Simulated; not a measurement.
Lv, 116 electrons, occupied as [Rn] 5f14 6d9 7s2 7p4 7d1 (a chosen configuration; the ground configuration is not known). All-electron calculation, scalar-relativistic Kohn-Sham, exchange-only B88, spin-unpolarised, spherical densities, finite nucleus; Fermi nuclear charge, rms radius 6.12 fm (estimated from 0.836 A^(1/3) + 0.57 fm). Program: a radial shooting solver on a logarithmic mesh with Libxc functionals.

Normalised radial functions P(r) = r R(r), r in bohr:

```
   r/bohr * 6s, o 5f, + 6p (the largest magnitude, 1.4, reaches the edge; | marks zero, & curves that meet)
   0.0018                             &   *
 0.002579                             o+  *
 0.003668                             o+  *
 0.005257                             o +*
 0.007475                             o*+
  0.01071                            *o   +
  0.01523                         *   o    +
  0.02184                       *     o    +
  0.03105                         *   |o  +
   0.0445                             +*o
  0.06379                       +     |    o  *
   0.0907                       +     |    *   o
     0.13                       *     | +            o
   0.1848                   *         |        +     o
   0.2649                             |+ o  *
   0.3767             o   +           |             *
     0.54  o                  *   +   |
   0.7678   *   o                     |                 +
    1.101            *      o         |                     +
    1.565                        *  o |          +
    2.243                             & +
    3.189                             &
    4.571                             &
    6.552                             &
    9.316                             &
    13.35                             &
    18.99                             &
    27.22                             &
```

6s: eigenvalue -198.84 eV, 5 radial nodes at r = 0.00920, 0.0414, 0.109, 0.237, 0.489 bohr, <r> = 0.840 bohr, 90 % of the charge inside 1.18 bohr. 5f: eigenvalue -133.69 eV, 1 radial node at r = 0.283 bohr, <r> = 0.640 bohr, 90 % of the charge inside 0.954 bohr. 6p: eigenvalue -101.84 eV, 4 radial nodes at r = 0.0431, 0.122, 0.271, 0.575 bohr, <r> = 1.05 bohr, 90 % of the charge inside 1.48 bohr.

The calculation behind this took 0.27 s of wall time on one thread of Arm Neoverse N1. The host was shared, so the time is rough.
